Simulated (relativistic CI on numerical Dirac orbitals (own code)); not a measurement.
# Line list: Electric-dipole lines, Fm73+

Calculated at this level of theory: Dirac-Coulomb-Breit CI, KLI orbitals optimised for each configuration, QED by a radiative potential, unscaled Slater integrals (own radial code, finite nucleus).

Configuration list (outside the closed core [Ne]): 3s2.3p6.3d9, 3s2.3p5.3d10, 3s.3p6.3d10, 3s2.3p6.3d8.4s, 3s2.3p6.3d8.4p, 3s2.3p4.3d10.4s, 3s2.3p6.3d8.4d, 3s2.3p5.3d9.4s, 3s2.3p6.3d8.4f, 3s2.3p4.3d10.4p, 3s2.3p6.3d7.4s2, 3s2.3p4.3d10.4d, 3s2.3p5.3d9.4p, 3s.3p5.3d10.4s, 3s2.3p6.3d7.4s.4p, 3s2.3p5.3d9.4d, 3s.3p5.3d10.4p, 3s2.3p6.3d8.5s, 3s2.3p6.3d7.4s.4d, 3s2.3p6.3d7.4p2, 3s2.3p5.3d9.4f, 3s.3p6.3d9.4s, 3s2.3p5.3d8.4s2, 3s2.3p6.3d8.5p, 3s.3p5.3d10.4d, 3s2.3p6.3d7.4p.4d, 3s2.3p6.3d8.5d, 3p6.3d10.4s, 3s2.3p5.3d8.4s.4p, 3s2.3p6.3d8.5f, 3s.3p6.3d9.4p, 3s2.3p6.3d8.5g, 3s2.3p6.3d7.4d2, 3s2.3p5.3d8.4s.4d, 3p6.3d10.4p, 3s2.3p5.3d8.4p2. Levels of other configurations are missing.

```
λ vac (nm)                        Lower                         Upper   A (s⁻¹)  E lower (Ry)  E upper (Ry)
   0.23922       3s2.3p6.3d9 2D_5/2 [1]  3s2.3p5.3d9.4d 2F°_7/2 [307]  2.28e+14         0.000       380.930
   0.23930       3s2.3p6.3d9 2D_5/2 [1]  3s2.3p5.3d9.4d 2D°_5/2 [305]  2.53e+14         0.000       380.802
   0.23968       3s2.3p6.3d9 2D_3/2 [2]  3s2.3p5.3d9.4d 2D°_3/2 [370]  4.13e+14        20.648       400.847
   0.23976       3s2.3p6.3d9 2D_3/2 [2]  3s2.3p5.3d9.4d 2F°_5/2 [368]  3.59e+14        20.648       400.717
   0.24049       3s2.3p6.3d9 2D_5/2 [1]  3s2.3p5.3d9.4d 2F°_7/2 [294]  1.69e+14         0.000       378.913
   0.24123       3s2.3p6.3d9 2D_5/2 [1]  3s2.3p5.3d9.4d 2D°_5/2 [284]  2.46e+14         0.000       377.761
   0.25423       3s2.3p6.3d9 2D_3/2 [2]  3s2.3p6.3d8.4f 2F°_5/2 [297]  7.04e+14        20.648       379.091
   0.25478       3s2.3p6.3d9 2D_5/2 [1]  3s2.3p6.3d8.4f 2D°_5/2 [228]  1.23e+15         0.000       357.665
   0.25484       3s2.3p6.3d9 2D_5/2 [1]  3s2.3p6.3d8.4f 2F°_7/2 [225]  1.14e+15         0.000       357.577
   0.25489       3s2.3p6.3d9 2D_5/2 [1]  3s2.3p6.3d8.4f 2F°_7/2 [224]  3.08e+14         0.000       357.515
   0.25508       3s2.3p6.3d9 2D_5/2 [1]  3s2.3p6.3d8.4f 2P°_3/2 [220]  1.24e+15         0.000       357.248
   0.25531       3s2.3p6.3d9 2D_3/2 [2]  3s2.3p6.3d8.4f 2D°_3/2 [282]  1.05e+15        20.648       377.576
   0.25535       3s2.3p6.3d9 2D_3/2 [2]  3s2.3p6.3d8.4f 2F°_5/2 [281]  6.70e+14        20.648       377.513
   0.26792       3s2.3p6.3d9 2D_3/2 [2]  3s2.3p6.3d8.4f 2P°_1/2 [246]  1.52e+15        20.648       360.779
   0.26793       3s2.3p6.3d9 2D_5/2 [1]  3s2.3p6.3d8.4f 2F°_7/2 [177]  4.88e+14         0.000       340.112
   0.26800       3s2.3p6.3d9 2D_3/2 [2]  3s2.3p6.3d8.4f 2D°_3/2 [245]  1.28e+15        20.648       360.676
   0.26820       3s2.3p6.3d9 2D_3/2 [2]  3s2.3p6.3d8.4f 2F°_5/2 [244]  1.14e+15        20.648       360.422
   0.26861     3s2.3p5.3d10 2P°_3/2 [3]   3s2.3p5.3d9.4f 2D_5/2 [382]  9.78e+14        63.293       402.540
   0.26872       3s2.3p6.3d9 2D_5/2 [1]  3s2.3p6.3d8.4f 2F°_7/2 [174]  6.42e+14         0.000       339.113
   0.26875       3s2.3p6.3d9 2D_5/2 [1]  3s2.3p6.3d8.4f 2D°_5/2 [173]  9.65e+14         0.000       339.075
   0.26895     3s2.3p5.3d10 2P°_3/2 [3]   3s2.3p5.3d9.4f 2P_3/2 [381]  9.88e+14        63.293       402.113
   0.26971     3s2.3p5.3d10 2P°_3/2 [3]   3s2.3p5.3d9.4f 2P_1/2 [373]  9.50e+14        63.293       401.168
   0.26993       3s2.3p6.3d9 2D_5/2 [1]  3s2.3p6.3d8.4f 2P°_3/2 [155]  4.04e+14         0.000       337.600
    1.4205    3s2.3p6.3d8.4s 4F_9/2 [6]   3s2.3p5.3d9.4s 4D°_7/2 [51]  8.35e+12       240.978       305.128
    1.6434  3s2.3p6.3d8.4p 2G°_9/2 [12]   3s2.3p6.3d8.4d 2H_11/2 [57]  8.86e+12       253.341       308.791
    1.7787    3s2.3p6.3d8.4s 4F_9/2 [6]   3s2.3p6.3d8.4p 4F°_9/2 [37]  4.09e+12       240.978       292.209
    1.7788    3s2.3p6.3d8.4s 2D_5/2 [8]   3s2.3p6.3d8.4p 2F°_7/2 [41]  6.40e+12       242.080       293.310
    1.7888   3s2.3p6.3d8.4s 4F_7/2 [16]   3s2.3p6.3d8.4p 4G°_9/2 [64]  7.40e+12       261.605       312.549
    1.7902    3s2.3p6.3d8.4s 4F_9/2 [6]  3s2.3p6.3d8.4p 4G°_11/2 [35]  7.34e+12       240.978       291.880
    1.7959   3s2.3p6.3d8.4s 2G_9/2 [20]  3s2.3p6.3d8.4p 2H°_11/2 [71]  7.30e+12       263.108       313.849
```

Terms are leading LS components. Brackets give the number of a level in order of energy, since labels repeat. The list gives strong lines, with weight on those to low levels, without lines whose two gauges differ by over a factor of 2.5, among the lowest 400 of 5278 levels, so that lines to higher ones, which can be the strongest, are missing. Levels whose partners in the same complex of configurations lie outside the list can be far off, and so can their lines. Rates are taken at the computed energies, electric ones in the length gauge.

At this charge energies of transitions that change n are usually good to better than 1 %, and those within a shell (Δn = 0) to a few per cent.

LS names give the leading component of a level, which can be under half, so a name can repeat, a term be missing and a line seem to break the LS rules.

The calculation behind this needed 6.6 s of wall time on one thread (processor not recorded).
